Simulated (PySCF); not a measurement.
Static polarisabilities and like-pair C6 coefficients by linear response at CAM-B3LYP/def2-SVPD (PySCF, frozen core in the response, non-relativistic, gas phase), PBE0-D3(BJ)/def2-SVP geometries, one conformer each; atomic units unless stated.

```tsv
label	species	α	C6
P	`C=CCC#CC#CC(F)(F)F`	108.7	4182
Q	`[SiH3]P([SiH3])[SiH3]`	115.1	4147
R	`[C@H]1([C@H](CN=C)CC1)F`	77.2	2680
S	`N[SiH2]S`	58.0	1206
```

Question: Estimate the unlike-pair coefficients by the rule C6(AB) = 2·C6(AA)·C6(BB) / [C6(AA)·αB/αA + C6(BB)·αA/αB], and compare with the geometric mean.

Answer: 
```json
{"pair": "PQ", "combination rule": "4157", "geometric mean": "4165", "ratio": "0.998"}
{"pair": "PR", "combination rule": "3324", "geometric mean": "3348", "ratio": "0.993"}
{"pair": "PS", "combination rule": "2246", "geometric mean": "2246", "ratio": "1.000"}
{"pair": "QR", "combination rule": "3280", "geometric mean": "3334", "ratio": "0.984"}
{"pair": "QS", "combination rule": "2231", "geometric mean": "2237", "ratio": "0.998"}
{"pair": "RS", "combination rule": "1786", "geometric mean": "1798", "ratio": "0.994"}
```

The rule is exact for one-pole polarisabilities and never exceeds the geometric mean; the two meet where both partners have the same effective excitation energy. These unlike-pair values are estimates, not computed integrals.

Run times: 4 timed runs behind this (TDDFT CAM-B3LYP/def2-SVPD; inputs of 8 to 18 atoms) took 21 to 83 s of wall time each, on one thread of various Arm Neoverse and Intel Xeon processors (where recorded). Some hosts were shared with other jobs.
